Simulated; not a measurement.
Values are calculated unless marked as measured or tabulated.
All-electron atom: Db I in [Rn] 5f14 6d2 7s2 6f1 (not the ground configuration).

Code: a radial shooting solver on a logarithmic mesh with Libxc functionals. Model: scalar-relativistic Kohn-Sham, PBEsol, spin-unpolarised, spherical densities, finite nucleus; Fermi nuclear charge, rms radius 5.96 fm (estimated from 0.836 A^(1/3) + 0.57 fm).

Energy parts (eV):
total: -1073192.78
kinetic: 1350541.79
electron-nucleus: -2797319.47
Hartree: 389755.82
exchange-correlation: -16170.91

Orbitals (lengths in bohr, moments of r in powers of bohr; <r^-3> diverges for s and p1/2; r(90%) holds 90 % of the orbital's charge):
orbital,occ.,eigenvalue (eV),<r^4>,<r^-3>,r(90%),<r>
1s,2,-161585.7,9.324e-08,-,0.0208,0.01106
2s,2,-31896.63,0.00001186,-,0.0730,0.04636
2p,6,-25006.74,0.00001276,85330,0.0743,0.04521
3s,2,-8388.793,0.0004183,-,0.177,0.1203
3p,6,-6530.249,0.0005658,21830,0.192,0.1279
3d,10,-5240.327,0.0004479,2102,0.181,0.1173
4s,2,-2304.853,0.007952,-,0.368,0.2573
4p,6,-1701.444,0.01205,6145,0.409,0.2836
4d,10,-1209.940,0.01470,552.5,0.431,0.2928
4f,14,-729.1692,0.01414,128.8,0.428,0.2806
5s,2,-557.8061,0.1227,-,0.725,0.5154
5p,6,-360.9687,0.2152,1659,0.836,0.5894
5d,10,-188.2228,0.3973,127.5,0.977,0.6747
5f,14,-30.5657,1.782,18.05,1.40,0.8980
6s,2,-90.9639,2.698,-,1.57,1.109
6p,6,-43.9268,7.436,268.0,2.03,1.407
6d,2,-8.9604,66.96,8.791,3.52,2.283
6f,1,-0.4250,142200,0.0008161,23.9,17.20
7s,2,-11.6773,131.8,-,4.18,2.894

The highest occupied level is 6f at -0.425 eV. The electron density at the nucleus is 2.133e+07 e/bohr^3 (large components only). Summed over all electrons, <r^2> = 394.9 bohr^2, which gives a Langevin (diamagnetic) susceptibility term of -313 x 10^-6 cm^3/mol.

Cost: the run behind this needed 0.29 s (wall time) on one thread (processor not recorded).
